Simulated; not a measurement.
Fm9+, 91 electrons, occupied as [Rn] 5f5. Method: non-relativistic Kohn-Sham, PBE, spin-polarised, spherical densities, point nucleus; open shells are filled with parallel spins first (spin-orbit coupling, left out, can overturn this in heavy ions); relativity is left out, which matters for an element this heavy; computed with a radial shooting solver on a logarithmic mesh with Libxc functionals.

Normalised radial functions P(r) = r R(r), r in bohr:

```
   r/bohr * 5d down, o 6p up (the largest magnitude, 1.38, reaches the edge; | marks zero, & curves that meet)
 0.002501                             &
 0.003336                             &
 0.004485                             &
 0.005981                             *o
 0.008042                             *o
  0.01073                             * o
  0.01442                             |*o
  0.01923                             |* o
  0.02586                             | * o
  0.03449                             |   &
  0.04637                             |  o   *
  0.06185                             o         *
  0.08315                         o   |          *
   0.1109                       o     |       *
   0.1491                           & |
   0.1989                 *           |    o
   0.2674              *              |       o
   0.3566                         *   |o
   0.4794                   o         |               *
   0.6395                    o        |                          *
   0.8597                             |    o                *
    1.147                             |          *       o
    1.542                             |  *               o
    2.056                             *         o
    2.765                             * o
    3.687                             &
    4.957                             &
```

5d down: eigenvalue -297.82 eV, 2 radial nodes at r = 0.143, 0.377 bohr, <r> = 0.723 bohr, 90 % of the charge inside 1.04 bohr. 6p up: eigenvalue -146.48 eV, 4 radial nodes at r = 0.0599, 0.164, 0.364, 0.785 bohr, <r> = 1.38 bohr, 90 % of the charge inside 1.93 bohr.

Cost: the calculation behind this took 0.25 s (wall time) on one thread (processor not recorded).
